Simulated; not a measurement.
Polarisabilities and homonuclear dispersion coefficients (atomic units). Code: a radial shooting solver on a logarithmic mesh with Libxc functionals. Model: scalar-relativistic Kohn-Sham, PBE, spin-polarised, spherical densities, finite nucleus; open shells are filled with parallel spins first (spin-orbit coupling, left out, can overturn this in heavy ions); Fermi nuclear charge, rms radius of each element as measured or else 0.836 A^(1/3) + 0.57 fm. Response by self-consistent Sternheimer equations with the Hartree and adiabatic LDA kernel, the relativistic mass of each level held fixed and spin-orbit coupling left out. For heavy and open-shell atoms this level of theory can miss by tens of per cent. "Uncoupled" leaves out the induced potential. Quadrupole and octupole values are given only where no p, d or f shell is open.

| species | configuration | alpha1 (bohr^3) | alpha1, uncoupled | alpha2 (bohr^5) | alpha3 (bohr^7) | C6 | C8 | recommended alpha1 |
|---|---|---|---|---|---|---|---|---|
| N | [He] 2s2 2p3 | 8.279 | 10.20 | - | - | 28.18 | - | 7.4 +/- 0.2 |
| Nd | [Xe] 4f4 6s2 | 200.3 | 443.2 | - | - | 3387 | - | 208 +/- 20 |
| Th2+ | [Rn] 5f1 6d1 | 36.86 | 111.0 | - | - | 188.0 | - | - |
| Be | [He] 2s2 | 42.64 | 77.72 | 358.5 | 5745 | 254.1 | 12930 | 37.74 +/- 0.03 |
| Ca | [Ar] 4s2 | 152.4 | 284.9 | 3381 | 78170 | 2066 | 234200 | 160.8 +/- 4 |
| Ne+ | [He] 2s2 2p5 | 1.413 | 1.663 | - | - | 2.478 | - | - |
| Th3+ | [Rn] 5f1 | 14.05 | 29.16 | - | - | 83.13 | - | - |

Recommended values: Schwerdtfeger and Nagle, table of static dipole polarisabilities (2023 update), measured or computed.

Run times: 7 timed runs behind this needed 0.17 to 2.2 s of wall time each (median 0.63 s), on one thread (processor not recorded).
